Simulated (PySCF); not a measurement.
Zr(NCS)Cl3, CCl3NSZr (singlet state).
Cartesian coordinates in Å at the PBE0-D3(BJ)/def2-SVP level; atoms count from 1:
```xyz
7
CCl3NSZr angstrom
Zr     0.1607   -0.0900   -1.1047
N     -0.1390   -0.0084    0.8866
C     -0.2736    0.0910    2.0840
S     -0.4424    0.2205    3.6340
Cl     2.4551   -0.0826   -1.5153
Cl    -0.8345    1.7726   -2.0740
Cl    -0.8344   -2.0051   -1.9792
```

The closed-shell ground state was solved at several levels (PySCF, density fitting, gas phase). Atoms past krypton carry effective core potentials; spin–orbit coupling is left out.

```csv
level,basis functions,HOMO (eV),LUMO (eV),gap (eV),dipole (D)
B3LYP/pcSseg-1 (def2-TZVP on Zr),170,-8.04,-3.16,4.88,0.78
CAM-B3LYP/def2-SVPD,182,-9.45,-2.00,7.45,0.47
```

Problem. Estimate the row for PBE0/pcSseg-1 (def2-TZVP on Zr), a basis of 170 functions; the other rows only guide the guess.

Solution. HOMO -8.31 eV, LUMO -3.05 eV, gap 5.26 eV, dipole 0.73 D.

Problem. Over all these levels, which gives the widest orbital gap and which the narrowest?

Solution. CAM-B3LYP/def2-SVPD (range-separated hybrid) has the widest, 7.45 eV, and B3LYP/pcSseg-1 (def2-TZVP on Zr) (global hybrid, 20 % exact exchange) the narrowest, 4.88 eV. Functional and basis both differ between the two, so the spread mixes both effects.

Problem. How far do the dipole and the HOMO energy spread over the levels?

Solution. The dipole runs from 0.47 to 0.78 D (mean 0.66 D) and the HOMO from -9.45 to -8.04 eV.

Wall times with 7 atoms in the input: B3LYP/pcSseg-1 Zr:def2-TZVP NMR shielding, 23 s; PBE0/pcSseg-1 Zr:def2-TZVP NMR shielding, 35 s; TDDFT CAM-B3LYP/def2-SVPD, 1.9 min. They ran on one thread of AMD EPYC 7B13. Each time covers all that its run computed. The hosts were shared, so the times are rough.
